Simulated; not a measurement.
# Worked example: C4H9ClO + C2H9FSi2 → C4H9FO + C2H9ClSi2

Species: C4H9ClO (2-chloroethyl ethyl ether) `CCOCCCl`, singlet; C2H9FSi2 `C[SiH2][SiH](C)F`, singlet; C4H9FO `CCOCCF`, singlet; C2H9ClSi2 `C[SiH2][SiH](C)Cl`, singlet. The partners trade Cl for F: C–Cl and Si–F bonds give way to C–F and Si–Cl.

Shapes, held fixed at every level: PBE0-D4/def2-TZVP. Flexible molecules stand in one conformer, not always the lowest. Programs: an electronic-structure code. Electronic energies: no zero-point or thermal term.

At CCSD(T)/CBS estimate; 1 Eh = 2625.50 kJ/mol:

```
  species   energy (Eh)
  C4H9ClO   -692.568013
 C2H9FSi2   -759.556225
   C4H9FO   -332.572611
C2H9ClSi2  -1119.532208
```

**Question.** Work out ΔE of the reaction at this level.

**Answer.** 
1. Products less reactants: (-332.572611) + (-1119.532208) − [(-692.568013) + (-759.556225)] = 0.019419 Eh = +51.0 kJ/mol.

Other levels give +41.0 (HF/def2-TZVPP) to +49.4 kJ/mol (CCSD(T)/def2-TZVPP). No measured value is set beside it here. The CBS estimate extrapolates MP2 from def2-TZVPP and def2-QZVPP and adds CCSD(T) − MP2 in the triple-zeta set, cores frozen.

Time and hardware: 23 of the runs behind this (inputs of 14 to 15 atoms) took 2.1 s to 6.7 min of wall time each (median 4.2 s), on 2 to 8 threads of various AMD EPYC and Arm Neoverse processors, plus one NVIDIA H100 GPU for 11 of the runs. The hosts and some GPUs were shared, so the times are rough. The program was a development build.
